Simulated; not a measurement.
All-electron atom: Ta4+ in [Xe] 4f14 5d0.75 6s0.25 (fractional occupations, a model configuration). Method: Dirac Kohn-Sham, BLYP, spin-unpolarised, spherical densities, finite nucleus; open shells fill j = l - 1/2 first; Fermi nuclear charge, rms radius 5.3507 fm; computed with a radial shooting solver on a logarithmic mesh with Libxc functionals.

Unscreened Slater integrals over Kohn-Sham orbitals (eV). Large and small components are both included. Empty in this configuration: 5d5/2.

integral,value
"F0(6s1/2,6s1/2)",9.6673
"F0(6s1/2,5d3/2)",11.054
"G2(6s1/2,5d3/2)",2.8991
"F0(6s1/2,4f7/2)",12.601
"G3(6s1/2,4f7/2)",0.52356
"F0(6s1/2,4f5/2)",12.615
"G3(6s1/2,4f5/2)",0.51381
"F0(6s1/2,5d5/2)",10.994
"G2(6s1/2,5d5/2)",3.0482
"F0(5d3/2,5d3/2)",14.310
"F2(5d3/2,5d3/2)",7.5591
"F0(5d3/2,4f7/2)",18.206
"F2(5d3/2,4f7/2)",4.5310
"G3(5d3/2,4f7/2)",1.6278
"G5(5d3/2,4f7/2)",1.2581
"F0(5d3/2,4f5/2)",18.237
"F2(5d3/2,4f5/2)",4.4646
"G1(5d3/2,4f5/2)",1.8419
"G3(5d3/2,4f5/2)",1.5774
"F0(5d3/2,5d5/2)",14.150
"F2(5d3/2,5d5/2)",7.4748
"G2(5d3/2,5d5/2)",7.4688
"G4(5d3/2,5d5/2)",4.9700
"F0(4f7/2,4f7/2)",39.364
"F2(4f7/2,4f7/2)",18.852
"F4(4f7/2,4f7/2)",11.856
"F6(4f7/2,4f7/2)",8.5374
"F0(4f7/2,4f5/2)",39.668
"F2(4f7/2,4f5/2)",19.005
"F4(4f7/2,4f5/2)",11.954
"G2(4f7/2,4f5/2)",18.936
"G4(4f7/2,4f5/2)",11.913
"G6(4f7/2,4f5/2)",8.5792
"F0(4f7/2,5d5/2)",17.838
"F2(4f7/2,5d5/2)",4.3340
"F4(4f7/2,5d5/2)",2.0783
"G1(4f7/2,5d5/2)",1.7776
"G3(4f7/2,5d5/2)",1.5259
"G5(4f7/2,5d5/2)",1.1831
"F0(4f5/2,4f5/2)",39.978
"F2(4f5/2,4f5/2)",19.164
"F4(4f5/2,4f5/2)",12.056
"F0(4f5/2,5d5/2)",17.868
"F2(4f5/2,5d5/2)",4.2695
"F4(4f5/2,5d5/2)",2.0332
"G1(4f5/2,5d5/2)",1.7026
"G3(4f5/2,5d5/2)",1.4753
"G5(4f5/2,5d5/2)",1.1469
"F0(5d5/2,5d5/2)",13.996
"F2(5d5/2,5d5/2)",7.4010
"F4(5d5/2,5d5/2)",4.9253

Run time: the run behind this took 0.17 s of wall time on one thread (processor not recorded).
